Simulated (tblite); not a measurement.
Compound: C4H6AlCl.
SMILES with atom numbers: `[Cl:1][AlH:2][C@@H:3]1[CH:4]=[CH:5][CH2:6]1` (hydrogens: H7 on Al2; H8 on C3; H9 on C4; H10 on C5; H11, H12 on C6)

Computed with GFN2-xTB (tblite), gas phase: L-BFGS steps from a force-field or distance-geometry start until the largest atomic force falls under 0.01 eV/Å.

Step 0: E = -468.4574 eV
```
atom  x, y, z in Å  |  force x, y, z in eV/Å
Cl1     2.2443    1.0629    2.4487   -0.447  -1.414  -1.506
Al2     1.7813   -0.3483    0.8054    1.173   0.963   1.492
C3      0.3674    0.0853   -0.5286    2.857   2.437  -0.308
C4     -0.5504    1.1793   -0.0563   -2.475  -1.800   0.123
C5     -1.6427    0.3059   -0.0919    1.994   2.257   0.178
C6     -0.7701   -0.8054   -0.5750   -3.108  -2.333  -0.258
H7      2.6971   -1.6452    0.6063   -0.417   0.468   0.179
H8      0.7651    0.3238   -1.5397    0.051  -0.079   0.278
H9     -0.4104    2.2106    0.2234   -0.083  -0.091  -0.098
H10    -2.7041    0.4021    0.1224    0.471  -0.081  -0.045
H11    -0.7385   -1.6416    0.1602   -0.067   0.023  -0.660
H12    -1.0378   -1.1300   -1.6010    0.049  -0.350   0.625
```

Question: Estimate the geometry and energy of step 1. (The exact step hangs on the optimiser's Hessian estimate; all steps are aligned on step 0, rigid shifts and turns removed.)

Answer: E = -468.8583 eV, largest force 1.908 eV/Å
```
atom  x, y, z in Å  |  force x, y, z in eV/Å
Cl1     2.2379    1.0427    2.4272   -0.352  -1.187  -1.202
Al2     1.7981   -0.3345    0.8267    0.921   0.787   1.034
C3      0.4082    0.1201   -0.5330    0.045   0.193   0.396
C4     -0.5857    1.1536   -0.0546    1.162   1.495   0.232
C5     -1.6143    0.3381   -0.0893   -1.601  -0.809   0.002
C6     -0.8145   -0.8388   -0.5787   -0.152   0.480   0.220
H7      2.6911   -1.6385    0.6089   -0.381   0.444   0.206
H8      0.7659    0.3227   -1.5357    0.239   0.174  -0.322
H9     -0.4116    2.2093    0.2220   -0.336  -0.737  -0.217
H10    -2.6973    0.4009    0.1218    0.874   0.078  -0.077
H11    -0.7395   -1.6413    0.1508   -0.183  -0.392  -0.237
H12    -1.0371   -1.1350   -1.5920   -0.234  -0.527  -0.034
```

The energy changes by -0.4009 eV. The first-order estimate −F·Δx gives -0.8365 eV and the mean of the old and new forces, exact on a quadratic surface, -0.3998 eV. The step makes an angle of 0° with the force vector and moves no atom by more than 0.056 Å.

The cost below is that of the whole relaxation. The run took 1.1 s on an Arm Neoverse N1 with one thread (shared host).
